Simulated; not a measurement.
Reactions of CH$_{3}$FO$_{2}$W (`[CH3][W](=[O])(=[O])[F]`).

Gas-phase electronic energies from the program, PBE0-D4/def2-TZVP geometries. CCSD(T)/CBS is the MP2 limit (def2-TZVPP, def2-QZVPP) plus CCSD(T) − MP2 in def2-TZVPP, frozen cores. This one scheme is used for every species. DFT in def2-TZVPP. def2 core potentials past Kr. For Ge, W outer-core shells are correlated without core-valence functions, which leaves a few kJ/mol of doubt a bond. Scalar relativity is left out up to krypton. One conformer a species, not always the lowest.

```tsv
reaction	ωB97M-V (eV)	CCSD(T)/CBS(def2) (eV)
`[CH3][W](=[O])(=[O])[F]` + `C[O][GeH]([Cl])[S]C` → `C[O][W](=[O])(=[O])[F]` + `C[S][GeH]([CH3])[Cl]`	-0.68	-0.66
`[CH3][W](=[O])(=[O])[F]` + H₂O → `[O]=[W](=[O])([OH])[F]` + CH₄	-1.15	-1.05
`[CH3][W](=[O])(=[O])[F]` + HCl → `[CH3][W](=[O])(=[O])[Cl]` + H–F	0.07	-0.08
`[CH3][W](=[O])(=[O])[F]` + H₂O → `[CH3][W](=[O])(=[O])[OH]` + H–F	0.26	0.21
`[CH3][W](=[O])(=[O])[F]` + NH₃ → `[CH3][W]([NH2])(=[O])=[O]` + H–F	0.53	0.42
```

Largest T1 diagnostic: 0.023, for `[CH3][W](=[O])(=[O])[F]`.

Wall-clock times of runs on species here: PBE0-D4/def2-TZVP vibrational analysis (12 runs), 0.8 s to 3.2 min each. They ran on 2 to 4 threads of various AMD EPYC, Arm Neoverse and Intel Xeon processors (where recorded), plus one NVIDIA H100 GPU for one of the runs. Some shared hosts and GPUs; development build.
